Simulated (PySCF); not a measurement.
C₄H₈AlCl (SMILES C=[CH][Al]([Cl])[CH2]C), singlet, geometry from GFN2-xTB (such geometries of metal compounds can be far from the true shape).

Here is a job for PySCF.
```python
from pyscf import gto, scf, dft, solvent

mol = gto.Mole()
mol.atom = '''
    Al   -0.11428542    0.08513315    0.27909370
    Cl   -0.68336155    0.71103785    2.12854075
    C     1.78768309    0.43829647   -0.26402995
    C     2.22422041   -0.03655843   -1.65577533
    H     2.45461118   -0.01204273    0.48882610
    H     1.98023501    1.52024474   -0.18265569
    H     1.62672947    0.44034894   -2.43022886
    H     2.10204741   -1.11372389   -1.75102786
    H     3.27211112    0.20309809   -1.84104769
    C    -1.51000871   -0.81775514   -0.80606096
    C    -1.37184977   -1.29847080   -2.04048774
    H    -2.49750428   -0.93328713   -0.34472123
    H    -2.17841131   -1.78137917   -2.57884567
    H    -0.43723171   -1.23070561   -2.57558583
'''
mol.basis = '6-31g'
mol.verbose = 4
mol.build()

mf = dft.RKS(mol)
mf.xc = 'm062x'
mf.kernel()
mf.analyze()
```

What HOMO-LUMO gap does M062X/6-31G in PySCF give?

8.01 eV

What number of basis functions does M062X/6-31G give?

78

Predict the HOMO energy from M062X/6-31G.

-8.67 eV

Estimate the total energy that M062X/6-31G returns for this input.

-859.6923 Eh

What nuclear repulsion energy does M062X/6-31G give?

313.1402 Eh

Estimate the dipole moment that M062X/6-31G returns for this input.

2.86 D
